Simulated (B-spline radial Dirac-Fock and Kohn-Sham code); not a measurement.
## 7s photoionisation of Th⁺ near threshold

System: Th⁺ in the configuration 1s2 2s2 2p6 3s2 3p6 3d10 4s2 4p6 4d10 4f14 5s2 5p6 5d10 6s2 6p6 6d1 7s2. The computed 7s threshold is 11.32 eV; without correlation, outer thresholds are uncertain by 1 to 2 eV. With an open shell the threshold is an average over the terms of the final ion.

The computed values come from a radial finite-basis atomic code: the independent-particle Dirac-Slater model, thresholds from Dirac-Fock. Interchannel coupling and autoionising resonances are not included, so magnitudes near threshold are approximate.

| kinetic energy (eV) | σ (Mb) | β |
| --- | --- | --- |
| 1.5 | 1.88 | 1.33 |
| 1.9 | 1.71 | 1.29 |
| 2.3 | 1.52 | 1.25 |
| 2.9 | 1.31 | 1.19 |
| 3.7 | 1.10 | 1.11 |
| 4.6 | 0.881 | 1.00 |
| 5.7 | 0.676 | 0.84 |
| 7.2 | 0.493 | 0.63 |
| 9.0 | 0.341 | 0.33 |
| 11.2 | 0.227 | -0.07 |
| 14.0 | 0.149 | -0.51 |
| 17.5 | 0.103 | -0.83 |
| 21.9 | 0.0785 | -0.82 |
| 27.4 | 0.0637 | -0.46 |
| 34.2 | 0.0516 | -0.11 |
| 42.8 | 0.0398 | 0.13 |
| 53.5 | 0.0290 | 0.28 |
| 66.9 | 0.0205 | 0.35 |
| 83.7 | 0.0146 | 0.41 |
| 104.7 | 0.0112 | 0.54 |
| 130.9 | 0.00954 | 0.79 |
| 163.6 | 0.00828 | 1.07 |
| 204.6 | 0.00637 | 1.23 |
| 255.8 | 0.00428 | 1.27 |
| 319.9 | 0.00312 | 1.32 |
| 400.0 | 0.00260 | 1.45 |

The cross section shows no minimum in this range. It is largest at the lowest energy, 1.88 Mb. β ranges from -0.83 (at 17.5 eV) to 1.45.
